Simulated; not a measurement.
Species: Rn II. Configuration: [Hg] 6p5. Calculated with a radial shooting solver on a logarithmic mesh with Libxc functionals: Dirac Kohn-Sham, BLYP, spin-unpolarised, spherical densities, finite nucleus; open shells fill j = l - 1/2 first; Fermi nuclear charge, rms radius 5.6915 fm.

Normalised radial functions P(r) = r R(r) (large component), r in bohr:

| r | 5p1/2 | 5d3/2 | 6p3/2 |
|---|---|---|---|
| 0.001681 | 0.0276 | 0.0001 | 0.0019 |
| 0.001957 | 0.0323 | 0.0002 | 0.0025 |
| 0.002278 | 0.0379 | 0.0003 | 0.0033 |
| 0.002652 | 0.0446 | 0.0004 | 0.0044 |
| 0.003087 | 0.0526 | 0.0005 | 0.0057 |
| 0.003594 | 0.0622 | 0.0008 | 0.0075 |
| 0.004184 | 0.0737 | 0.0011 | 0.0097 |
| 0.004832 | 0.0867 | 0.0015 | 0.0124 |
| 0.005625 | 0.1027 | 0.0022 | 0.0159 |
| 0.006548 | 0.1217 | 0.0032 | 0.0204 |
| 0.007623 | 0.1438 | 0.0046 | 0.0260 |
| 0.008874 | 0.1692 | 0.0066 | 0.0327 |
| 0.01033 | 0.1979 | 0.0095 | 0.0409 |
| 0.01203 | 0.2294 | 0.0136 | 0.0505 |
| 0.014 | 0.2630 | 0.0194 | 0.0614 |
| 0.0163 | 0.2969 | 0.0276 | 0.0735 |
| 0.01882 | 0.3270 | 0.0383 | 0.0856 |
| 0.02192 | 0.3531 | 0.0535 | 0.0981 |
| 0.02551 | 0.3685 | 0.0740 | 0.1091 |
| 0.0297 | 0.3670 | 0.1008 | 0.1167 |
| 0.03458 | 0.3419 | 0.1349 | 0.1185 |
| 0.04025 | 0.2864 | 0.1768 | 0.1119 |
| 0.04686 | 0.1961 | 0.2260 | 0.0943 |
| 0.05455 | 0.0706 | 0.2800 | 0.0641 |
| 0.06351 | -0.0832 | 0.3340 | 0.0212 |
| 0.07335 | -0.2400 | 0.3781 | -0.0285 |
| 0.08539 | -0.3919 | 0.4064 | -0.0842 |
| 0.0994 | -0.4951 | 0.4029 | -0.1329 |
| 0.1157 | -0.5124 | 0.3539 | -0.1618 |
| 0.1347 | -0.4158 | 0.2499 | -0.1580 |
| 0.1568 | -0.2006 | 0.0905 | -0.1137 |
| 0.1826 | 0.1026 | -0.1101 | -0.0312 |
| 0.2126 | 0.4247 | -0.3211 | 0.0735 |
| 0.2474 | 0.6709 | -0.4973 | 0.1720 |
| 0.2858 | 0.7493 | -0.5869 | 0.2287 |
| 0.3327 | 0.6138 | -0.5611 | 0.2225 |
| 0.3873 | 0.2618 | -0.3957 | 0.1388 |
| 0.4509 | -0.2296 | -0.1078 | -0.0069 |
| 0.5249 | -0.7355 | 0.2530 | -0.1741 |
| 0.6111 | -1.1270 | 0.6167 | -0.3093 |
| 0.7114 | -1.3160 | 0.9113 | -0.3636 |
| 0.8281 | -1.2834 | 1.0830 | -0.3093 |
| 0.9641 | -1.0780 | 1.1114 | -0.1507 |
| 1.113 | -0.8047 | 1.0208 | 0.0648 |
| 1.296 | -0.5180 | 0.8420 | 0.3121 |
| 1.509 | -0.2903 | 0.6283 | 0.5289 |
| 1.757 | -0.1405 | 0.4243 | 0.6763 |
| 2.045 | -0.0579 | 0.2583 | 0.7354 |
| 2.381 | -0.0200 | 0.1406 | 0.7087 |
| 2.772 | -0.0056 | 0.0677 | 0.6155 |
| 3.227 | -0.0013 | 0.0284 | 0.4850 |
| 3.756 | -0.0002 | 0.0102 | 0.3464 |
| 4.338 | 0.0000 | 0.0033 | 0.2288 |
| 5.05 | 0.0000 | 0.0008 | 0.1317 |
| 5.879 | 0.0000 | 0.0002 | 0.0662 |
| 6.844 | 0.0000 | 0.0000 | 0.0286 |
| 7.968 | 0.0000 | 0.0000 | 0.0104 |

5p1/2: eigenvalue -160.49 eV, 3 radial nodes at r = 0.0587, 0.174, 0.421 bohr, <r> = 0.811 bohr, 90 % of the charge inside 1.16 bohr. 5d3/2: eigenvalue -57.454 eV, 2 radial nodes at r = 0.168, 0.473 bohr, <r> = 1.06 bohr, 90 % of the charge inside 1.56 bohr. 6p3/2: eigenvalue -14.582 eV, 4 radial nodes at r = 0.0677, 0.191, 0.448, 1.07 bohr, <r> = 2.45 bohr, 90 % of the charge inside 3.61 bohr.

Cost: the run behind this took 0.23 s on one thread (processor not recorded).
